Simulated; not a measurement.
Consider the formal exchange of groups at the Si–S bond: `[SiH3]SC1CO1` + `[OH][SbH2]` → `[OH][SbH][SiH3]` + `SC1CO1`.

Computed with an electronic-structure code on PBE0-D4/def2-TZVP structures; ΔE is electronic, products minus reactants. CBS: MP2 limit from def2 TZ/QZ plus the TZ coupled-cluster correction, frozen cores. Functionals use def2-TZVPP. B3LYP here is the variant with VWN-RPA as its local correlation; programs differ in this. def2 core potentials past Kr. For Sb outer-core shells are correlated without core-valence functions, which leaves a few kJ/mol of doubt a bond. One conformer a species, not always the lowest.

Is it downhill or uphill in electronic energy at CCSD(T)/CBS, and by how much? (Best estimate.)

Computed: Uphill: ΔE = +27.0 kJ/mol.

What do these levels give: r2SCAN-D4, PBE0-D4, B2PLYP, PBE0, B3LYP, HF/def2-TZVPP, SCS-MP2/def2-TZVPP, CCSD/def2-TZVPP, HF/def2-QZVPP, SCS-MP2/def2-QZVPP, MP2/CBS(def2), CCSD/CBS(def2)? (Estimate.)

Computed: r2SCAN-D4 29.0, PBE0-D4 25.5, B2PLYP 28.7, PBE0 24.5, B3LYP 25.3, HF/def2-TZVPP 34.1, SCS-MP2/def2-TZVPP 33.5, CCSD/def2-TZVPP 30.1, HF/def2-QZVPP 34.2, SCS-MP2/def2-QZVPP 32.0, MP2/CBS(def2) 29.9, CCSD/CBS(def2) 26.9 kJ/mol.

Largest T1 diagnostic among the species: 0.014.

Wall times of runs on species here (5 to 11 atoms): PBE0-D4/def2-TZVPP single point (4 runs), 1.1 to 3.5 s each on 2 to 4 threads; PBE0-D4/def2-TZVP vibrational analysis (3 runs), 27 s to 2.1 min each on 2 threads. They ran on AMD EPYC 9R45 or Arm Neoverse V1. The hosts were shared, and the program was a development build.
